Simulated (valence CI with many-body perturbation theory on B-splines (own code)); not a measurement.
**From CI to CI+MBPT in Th⁷⁴⁺**

Calculated by configuration interaction combined with many-body perturbation theory (CI+MBPT): six valence electrons over a frozen Dirac-Fock core [Ne], a basis of 9 s, 9 p, 8 d, 6 f, 3 g, 1 h functions for each j, with the one-electron correlation potential Σ1 (screened to all orders), the two-electron term Σ2, the three-electron term Σ3, Breit, model QED; selected single and double excitations, second order for the rest, scaled by the run's own slope (own B-spline code, finite nucleus).

The last digits are not significant, and no measured levels were compared; by estimate large intervals hold to a few tenths of a per cent, small ones and those within an open d or f shell to about a per cent. Among the levels kept, up to 1200 cm⁻¹ of a level comes from second order outside the variational space, and about a tenth of that is noise between levels of different J, which matters for small intervals.

Each rung adds one term. CI alone is the Dirac-Coulomb CI over the frozen core; QED comes last and gives the full result, which names the levels. Energies are above (3s^2 3p1/2^2 3p3/2^2) J=2 on the same rung, in eV.

Levels are named by their leading jj configuration (3d3/2^4 stands for four electrons in 3d with j = 3/2), which in mixed levels can hold well under half, so a name can repeat and another be missing.

| Level | CI alone | Σ1 | Σ2 | Σ3 | Breit | QED | Full |
| --- | --- | --- | --- | --- | --- | --- | --- |
| (3s^2 3p1/2^2 3p3/2^2) J=0 | 24.7 | 0.00 | -0.02 | -0.06 | +1.04 | -0.01 | 25.6 |
| (3s^2 3p1/2^2 3p3/2 3d3/2) J=2 | 307.0 | -0.31 | -0.42 | -0.30 | -0.69 | -2.20 | 303.1 |
| (3s^2 3p1/2^2 3p3/2 3d3/2) J=3 | 319.6 | -0.31 | -0.40 | -0.35 | -1.65 | -2.20 | 314.7 |
| (3s^2 3p1/2^2 3p3/2 3d3/2) J=1 | 318.5 | -0.31 | -0.46 | -0.33 | -0.43 | -2.21 | 314.8 |
| (3s^2 3p1/2^2 3p3/2 3d3/2) J=0 | 317.5 | -0.31 | -0.37 | -0.30 | +0.69 | -2.21 | 315.0 |
| (3s^2 3p1/2^2 3p3/2 3d5/2) J=4 | 514.9 | -0.05 | -0.34 | -0.36 | -6.05 | -1.71 | 506.4 |
| (3s^2 3p1/2^2 3p3/2 3d5/2) J=2 | 525.4 | -0.05 | -0.53 | -0.41 | -5.23 | -1.72 | 517.4 |
| (3s^2 3p1/2^2 3p3/2 3d5/2) J=3 | 548.7 | -0.05 | -0.75 | -0.58 | -5.68 | -1.72 | 539.9 |
| (3s^2 3p1/2^2 3p3/2 3d5/2) J=1 | 562.5 | -0.05 | -0.64 | -0.63 | -4.24 | -1.72 | 555.2 |
| (3s^2 3p1/2^2 3d3/2^2) J=2 | 627.3 | -0.61 | -0.81 | -0.66 | -1.32 | -4.40 | 619.5 |
| (3s^2 3p1/2^2 3d3/2^2) J=0 | 658.2 | -0.61 | -0.75 | -0.74 | +0.59 | -4.39 | 652.3 |
| (3s^2 3p1/2^2 3d3/2 3d5/2) J=3 | 842.1 | -0.36 | -0.98 | -0.77 | -6.18 | -3.92 | 829.9 |
| (3s^2 3p1/2^2 3d3/2 3d5/2) J=2 | 855.8 | -0.36 | -0.99 | -0.80 | -5.85 | -3.92 | 843.9 |
| (3s^2 3p1/2^2 3d3/2 3d5/2) J=4 | 863.2 | -0.36 | -0.95 | -0.84 | -7.86 | -3.92 | 849.3 |
| (3s^2 3p1/2^2 3d3/2 3d5/2) J=1 | 861.5 | -0.36 | -1.02 | -0.80 | -4.12 | -3.92 | 851.2 |
| (3s^2 3p1/2 3p3/2^3) J=1 | 922.2 | +0.33 | +0.37 | -0.03 | -9.72 | +0.52 | 913.6 |
| (3s^2 3p1/2 3p3/2^3) J=2 | 934.7 | +0.33 | +0.31 | -0.07 | -10.62 | +0.51 | 925.1 |
| (3s^2 3p1/2^2 3d5/2^2) J=4 | 1068.1 | -0.10 | -1.12 | -0.91 | -11.41 | -3.44 | 1051.2 |
| (3s^2 3p1/2^2 3d5/2^2) J=2 | 1079.2 | -0.10 | -1.13 | -0.92 | -9.83 | -3.43 | 1063.8 |

The middle columns are the shifts that each term adds.

(1) How does the ionisation energy move along the ladder, and which term matters most?

Answers

(1) CI alone 9551.7, + Σ1 9552.7, + Σ2 9553.1, + Σ3 9552.1, + Breit 9542.3, + QED 9540.6 eV. The largest step is Breit, -9.9 eV. NIST lists 9540 ± 90 eV (theoretical).

Timing: the calculation behind this took 7.2 min of wall time on one thread of Intel Xeon at 2.3 GHz. The host was shared with other jobs, which can slow a run.
